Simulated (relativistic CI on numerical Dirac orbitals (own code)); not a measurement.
## Slater and spin-orbit integrals, Pa LXXIV

Calculated at this level of theory: Dirac-Coulomb-Breit CI, KLI orbitals optimised for each configuration, model QED (radiative potential, 1s self-energy scaled to tabulated hydrogen-like ionisation energies), unscaled Slater integrals (own radial code, finite nucleus).

Slater integrals F^k, G^k are unscaled and averaged over j, outside the closed core [Ne]; ζ comes from projecting the Hamiltonian with its Breit term on Σ l·s of the shell.

- 3s²3p⁵3d: ζ(3p) = 5.1485e+06, F^2(3p,3d) = 689180, G^1(3p,3d) = 720110, G^3(3p,3d) = 483810, ζ(3d) = 657790 cm⁻¹; <r>(3p) = 0.1419, <r^2>(3p) = 0.02345, <r>(3d) = 0.1277, <r^2>(3d) = 0.01884 (bohr units).
- 3s3p⁶3d: G^2(3s,3d) = 576510, ζ(3d) = 660140 cm⁻¹; <r>(3s) = 0.1414, <r^2>(3s) = 0.02296, <r>(3d) = 0.1278, <r^2>(3d) = 0.01885 (bohr units).
- 3s²3p⁵4s: ζ(3p) = 5.1833e+06, G^1(3p,4s) = 96693 cm⁻¹; <r>(3p) = 0.1414, <r^2>(3p) = 0.0233, <r>(4s) = 0.2674, <r^2>(4s) = 0.08082 (bohr units).

Averages of the first 10 configurations, taken without configuration mixing, which lowers the lowest level and can move excited configurations by several eV; other configurations of the list can lie among them:

```csv
Configuration,Parity,States,Average energy above the lowest level (eV)
3s²3p⁶,even,1,0.6
3s²3p⁵3d,odd,60,776.8
3s3p⁶3d,even,20,1721.0
3s²3p⁵4s,odd,12,4161.0
3s²3p⁵4p,even,36,4527.5
3s²3p⁵4d,odd,60,4847.5
3s²3p⁵4f,even,84,5021.7
3s3p⁶4s,even,4,5109.7
3p⁶3d²,even,45,3456.7
3p⁵3d³,odd,720,4229.2
```

Run time: the run behind this needed 2.1 s of wall time on one thread of Intel Xeon Platinum 8488C (Sapphire Rapids). The host was shared with other jobs.
